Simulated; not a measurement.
Isolated molecules relaxed with PBE0-D4/def2-TZVP; ΔE leaves out vibrations. CCSD(T)/CBS is the MP2 limit (def2-TZVPP, def2-QZVPP) plus CCSD(T) − MP2 in def2-TZVPP, frozen cores. This one scheme is used for every species. DFT in def2-TZVPP. One conformer a species, not always the lowest.

`N[SiH2]CCF` + PH₃ → `N[SiH2]P` + `CCF`  (ligand exchange at the Si–C bond)

```tsv
level	ΔE (kJ/mol)	difference from CCSD(T)/CBS
PBE0-D4	-28.6	-5.6
ωB97X-V	-21.9	1.1
ωB97M-V	-19.6	3.4
PBE	-30.5	-7.5
PBE0	-29.2	-6.2
MP2/def2-TZVPP	-20.7	2.3
SCS-MP2/def2-QZVPP	-21.0	2.0
HF/CBS(def2)	-21.2	1.8
MP2/CBS(def2)	-23.6	-0.6
CCSD/CBS(def2)	-22.5	0.5
CCSD(T)/CBS	-23.0	0
```

Largest T1 diagnostic among the species: 0.013.

CCSD(T)/CBS has its own doubt, a few kJ/mol and more with outer-core shells, so smaller differences from it don't rank the levels.

Wall times of runs on species here: PBE0-D4/def2-TZVP vibrational analysis (3 runs), 8.5 to 77 s each. They ran on 2 threads of Arm Neoverse V2 (where recorded). Some shared hosts; development build.
